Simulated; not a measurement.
Born–Oppenheimer molecular dynamics of ClF2GeH3O (8 atoms, charge 0, multiplicity 1). It starts at the highest image of a converged band, a first-order saddle point between two minima.

Method: RKS PBE-D4/def2-SVP.

| Property | Result |
| --- | --- |
| ensemble | NVE (velocity Verlet) |
| time step | 0.5 fs |
| steps asked | 200 |
| starting velocities drawn for | 100 K |
| seed | 5370 |

First frame:

```xyz
8
Properties=species:S:1:pos:R:3
Ge 0.061 0.120 -0.004
O -0.023 0.035 1.965
H -0.933 -0.012 2.319
F 1.641 -0.020 -0.737
Cl -1.398 1.407 -0.955
H -0.496 -1.311 -0.224
F 0.846 1.787 0.917
H 0.436 1.133 1.804
```

Q: What does the run give?

A: All steps were run.

```json
{"steps done": "200", "time covered": "100 fs", "mean temperature over the second half": "430 K", "spread of the potential energy over the second half": "4.6 meV per atom", "mean potential energy of the second half above the start": "-32.0 meV per atom"}
```

The conserved energy stayed within 0.02 meV per atom of its start (net change 0.00063 meV per atom), so the integration is sound. The kinetic energy rose, since the run started high on the potential surface and went downhill. It ends in pieces (ClFGeH2O + FH), so much of that is their flight and rotation, not heat. A run of 0.1 ps of so small a system gives no equilibrium averages. The orbitals stay closed-shell, which can raise the energy where a bond breaks towards radicals; this wasn't checked here.

Q: What happens to the structure?

A: Between its relaxed ends the band would form Ge1–F7, O2–H8 and break Ge1–O2, F7–H8. These pairs go: Ge1–F7 2.06 → 3.19 Å, O2–H8 1.20 → 1.87 Å, Ge1–O2 1.97 → 1.76 Å, F7–H8 1.17 → 0.95 Å. In the last frame they stand as before the step (other bonds may differ from the relaxed reactants and products). It ends as ClFGeH2O + FH. Pairs count as bonded within 1.25 times the sum of covalent radii (0.12 Å more for H–H). Another seed would give other details.

Q: How do temperature and energy run in time?

A: 
| time (fs) | T (K) | potential energy less start (eV) | conserved less start (meV/atom) |
| --- | --- | --- | --- |
| 0 | 100 | 0.000 | 0.00 |
| 5 | 78 | 0.017 | 0.01 |
| 10 | 62 | 0.030 | 0.01 |
| 15 | 61 | 0.030 | 0.00 |
| 20 | 56 | 0.034 | 0.01 |
| 25 | 88 | 0.009 | 0.00 |
| 30 | 120 | -0.015 | 0.01 |
| 35 | 174 | -0.057 | 0.01 |
| 40 | 247 | -0.114 | -0.01 |
| 45 | 287 | -0.145 | 0.00 |
| 50 | 320 | -0.171 | -0.01 |
| 55 | 351 | -0.194 | -0.01 |
| 60 | 386 | -0.222 | 0.00 |
| 65 | 442 | -0.265 | -0.01 |
| 70 | 463 | -0.282 | 0.00 |
| 75 | 459 | -0.279 | 0.01 |
| 80 | 460 | -0.279 | 0.01 |
| 85 | 457 | -0.277 | 0.02 |
| 90 | 466 | -0.284 | 0.01 |
| 95 | 460 | -0.279 | 0.00 |
| 100 | 410 | -0.240 | 0.00 |

Time of the run: 5 min on 2 threads of Arm Neoverse V2, with other jobs on the host, peak memory 0.15 GiB.
